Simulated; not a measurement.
Results of a calculation; reference values are marked as such.
Kinetic energies: the exact non-interacting value of the Kohn-Sham orbitals and orbital-free approximations, as 100 (|E| - |E exact|)/|E exact|, negative where the magnitude is too small. Species: Sr26+ [Ne] 3s2; No [Rn] 5f14 7s2. Code: a radial shooting solver on a logarithmic mesh with Libxc functionals. Model: non-relativistic Kohn-Sham, exchange-only B88, spin-polarised, spherical densities, point nucleus. Every spin shell is full or empty, so the densities are truly spherical. Functionals are evaluated on that one density, not self-consistently.

functional         Sr26+       No
exact (hartree)  2668.38  32789.9
Thomas-Fermi       -6.64    -4.26
TF + vW           +48.42   +28.35
TF + vW/5          +4.37    +2.26
LC94               +0.19    +0.04
APBEK              +0.28    +0.06
Perdew 92          -0.51    -0.63
Thakkar            -0.15    -0.84
Pearson            -1.31    -0.76
LKT               +27.26   +14.53
DePristo-Kress     +0.08    -0.20
Ernzerhof          +0.04    -0.45

Run times: of two timed runs behind this, the shorter took 0.15 s of wall time and the longer 0.49 s, on one thread (processor not recorded).
